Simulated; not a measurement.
Input (r2SCANh/def2-TZVPD):

Input:
```yaml
crystal:
  periodic: [false, false, false]
  atoms:
    - {symbol: C, position_ang: [-1.61429631, 0.30412570, 0.15463305]}
    - {symbol: C, position_ang: [-1.16421329, -1.16265318, -0.09996783]}
    - {symbol: C, position_ang: [0.29663427, -1.03780474, -0.54010033]}
    - {symbol: C, position_ang: [0.87681145, 0.15073751, 0.30677434]}
    - {symbol: C, position_ang: [-0.31497829, 1.13629857, 0.24457832]}
    - {symbol: N, position_ang: [2.07817478, 0.76600988, -0.09409455]}
    - {symbol: H, position_ang: [-2.21678224, 0.37360848, 1.06577629]}
    - {symbol: H, position_ang: [-2.25279657, 0.65406115, -0.66334159]}
    - {symbol: H, position_ang: [-1.22286531, -1.73307000, 0.83274957]}
    - {symbol: H, position_ang: [-1.80938082, -1.67425392, -0.82250733]}
    - {symbol: H, position_ang: [0.37589067, -0.74372296, -1.59360722]}
    - {symbol: H, position_ang: [0.87485077, -1.95731910, -0.40217996]}
    - {symbol: H, position_ang: [0.85842053, -0.26855353, 1.36305298]}
    - {symbol: H, position_ang: [-0.30659479, 1.82263169, 1.09432250]}
    - {symbol: H, position_ang: [-0.16018083, 1.73388779, -0.65961325]}
    - {symbol: H, position_ang: [2.83246836, 0.08643802, 0.04850438]}
basis:
  gaussian:
    orbitals: def2-TZVPD
hamiltonian:
  xc: {name: r2SCANh}
total_charge: -1
output: {forces: true}
```

Output:

```
Functional definition: r2SCANh
integrals: 0.28 GiB planned
1559 factors; their error is unknown
0.50 GiB of the device are held for the grids
1.86 GiB of device memory are held for the factors and their scratch space
mean field: 2.43 GiB planned
mean field evaluation 1: about -6824.8337 eV, gradient 6.6e1 eV
mean field evaluation 2: about -6701.3495 eV, gradient 1.5e2 eV
mean field evaluation 4: about -6833.7934 eV, gradient 2.0e1 eV
mean field evaluation 8: about -6835.1716 eV, gradient 1.4e-1 eV
mean field evaluation 16: about -6835.1322 eV, gradient 7.7e-4 eV
mean field -6835.13219118 eV, -251.1864750068 hartree, gradient 3.6e-5 eV, S^2 0.000000; 0 other end points of the search recorded, 0 dependent functions left out
the calculation of the forces begins
reference -6835.13221031 eV, -251.1864757100 hartree; 24, 24 occupied and 288, 288 virtual orbitals, 1559 factors
Total energy: -6835.13221031 eV, -251.1864757100 hartree
Atom 0 at    -1.614296     0.304126     0.154633 Å, force     0.131712    -0.039693    -0.014112 eV/Å
Atom 1 at    -1.164213    -1.162653    -0.099968 Å, force     0.094853     0.126927     0.006023 eV/Å
Atom 2 at     0.296634    -1.037805    -0.540100 Å, force    -0.064105     0.108779     0.071121 eV/Å
Atom 3 at     0.876811     0.150738     0.306774 Å, force    -0.192426    -0.032237    -0.043427 eV/Å
Atom 4 at    -0.314978     1.136299     0.244578 Å, force    -0.016683    -0.167162    -0.002133 eV/Å
Atom 5 at     2.078175     0.766010    -0.094095 Å, force     0.026925    -0.156198     0.055660 eV/Å
Atom 6 at    -2.216782     0.373608     1.065776 Å, force     0.007914    -0.001275    -0.008057 eV/Å
Atom 7 at    -2.252797     0.654061    -0.663342 Å, force     0.014458    -0.002769     0.010103 eV/Å
Atom 8 at    -1.222865    -1.733070     0.832750 Å, force     0.012315     0.007238     0.000281 eV/Å
Atom 9 at    -1.809381    -1.674254    -0.822507 Å, force     0.020323     0.005652     0.008468 eV/Å
Atom 10 at     0.375891    -0.743723    -1.593607 Å, force    -0.011742     0.009999    -0.003961 eV/Å
Atom 11 at     0.874851    -1.957319    -0.402180 Å, force    -0.003938     0.011338    -0.002896 eV/Å
Atom 12 at     0.858421    -0.268554     1.363053 Å, force     0.030143     0.033926    -0.049652 eV/Å
Atom 13 at    -0.306595     1.822632     1.094323 Å, force     0.008687     0.000775    -0.008306 eV/Å
Atom 14 at    -0.160181     1.733888    -0.659613 Å, force     0.007687    -0.002897    -0.012874 eV/Å
Atom 15 at     2.832468     0.086438     0.048504 Å, force    -0.066123     0.097596    -0.006240 eV/Å
Dipole moment:    -1.316647    -0.624488     0.143826 e Å
```

It need not be the lowest isomer of its formula. Whether it binds its extra electron was not tested at this geometry.
